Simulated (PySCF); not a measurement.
## Ionisation energy of Th(53+) by level of theory

Th(53+) [Kr] 4d1 (2D) → Th(54+) [Kr] (1S), as a difference of total energies. Computed with PySCF 2.14 in an uncontracted even-tempered set (18 s from 7.2 bohr⁻², ratio 2.5; 14 p from 9.3 bohr⁻², ratio 2.5; 8 d from 9.3 bohr⁻², ratio 2.5; 4 f from 38 bohr⁻², ratio 2.7; 3 g from 57 bohr⁻², ratio 2.7), with scalar relativity by spin-free X2C-1e. Correlated levels: outer shells: [Ar] 3d10 frozen; virtual orbitals above 40 to 60 times the deepest correlated orbital energy dropped. The calculations carry no spin-orbit coupling.

```tsv
method	ionisation energy (eV)
UHF	3053.9
PBEsol	3056.9
B2PLYP	3055.8
MP2 (outer shells)	3053.7
SCS-MP2 (outer shells)	3053.8
```

Breit and QED terms and the two-electron picture change are absent.

The reference lies between the lowest fine-structure levels, while these numbers refer to the centres of the terms.

For comparison: 3086 ± 5 eV (theoretical estimate listed by NIST; NIST Atomic Spectra Database, ionization energies).
